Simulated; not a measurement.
Reactions of Cl2F2Ge, SMILES `[F][Ge]([F])([Cl])[Cl]`.

Gas-phase electronic energies from the program, PBE0-D4/def2-TZVP geometries. CBS: MP2 limit from def2 TZ/QZ plus the TZ coupled-cluster correction, frozen cores. This one scheme is used for every species. Functionals use def2-TZVPP. B3LYP here is the variant with VWN-RPA as its local correlation; programs differ in this. Elements past krypton have def2 core potentials. For Br, Ge, I, Se, Sn outer-core shells are correlated without core-valence functions, which leaves a few kJ/mol of doubt a bond. Scalar relativity is left out up to krypton. One conformer a species, not always the lowest.

| reaction | CCSD/CBS(def2) (kJ/mol) | HF/CBS(def2) (kJ/mol) | ωB97X-V (kJ/mol) | B3LYP-D4 (kJ/mol) | CCSD(T)/CBS(def2) (kJ/mol) |
| --- | --- | --- | --- | --- | --- |
| `[F][Ge]([F])([Cl])[Cl]` + `BC(=C)C` → `[CH3][Ge]([F])([F])[Cl]` + `BC(=C)Cl` | 63 | 78 | 65 | 63 | 61 |
| `[F][Ge]([F])([Cl])[Cl]` + HBr → `[F][Ge]([F])([Cl])[Br]` + HCl | -8 | -3 | -6 | -8 | -8 |
| `[F][Ge]([F])([Cl])[Cl]` + `[I][SnH2][I]` → `[F][Ge]([Cl])([Cl])[I]` + `[F][SnH2][I]` | 43 | 55 | 37 | 32 | 40 |
| `[F][Ge]([F])([Cl])[Cl]` + HI → `[F][Ge]([Cl])([Cl])[I]` + H–F | -23 | 4 | -11 | -21 | -26 |
| `[F][Ge]([F])([Cl])[Cl]` + H₂S → `[F][Ge]([F])([SH])[Cl]` + HCl | 15 | 28 | 18 | 15 | 14 |
| `[F][Ge]([F])([Cl])[Cl]` + `N=C=O` → `O=C=[N][Ge]([F])([Cl])[Cl]` + H–F | 9 | 20 | 20 | 18 | 8 |
| `[F][Ge]([F])([Cl])[Cl]` → `[Cl][Ge][Cl]` + F₂ | 710 | 759 | 704 | 661 | 701 |
| `[F][Ge]([F])([Cl])[Cl]` + `CCOB(C)F` → `[F][Ge]([F])([F])[Cl]` + `CCOB(C)Cl` | 63 | 71 | 61 | 66 | 61 |
| `[F][Ge]([F])([Cl])[Cl]` + H₂Se → `[F][Ge]([F])([Cl])[SeH]` + HCl | 3 | 18 | 7 | 2 | 2 |
| `[F][Ge]([F])([Cl])[Cl]` + H–F → `[F][Ge]([F])([F])[Cl]` + HCl | 11 | -4 | 6 | 10 | 12 |

Largest T1 diagnostic: 0.018, for `N=C=O`.

Wall-clock times of runs on species here (2 to 14 atoms): PBE0-D4/def2-TZVPP single point (23 runs), 0.15 to 7.5 s each on 2 to 4 threads, plus one NVIDIA H100 GPU for 2 of the runs; PBE0-D4/def2-TZVP vibrational analysis (20 runs), 1.2 s to 2.1 min each on 2 to 4 threads, plus one NVIDIA H100 GPU for one of the runs. They ran on various AMD EPYC and Arm Neoverse processors (where recorded). Some hosts and some GPUs were shared, and the program was a development build.
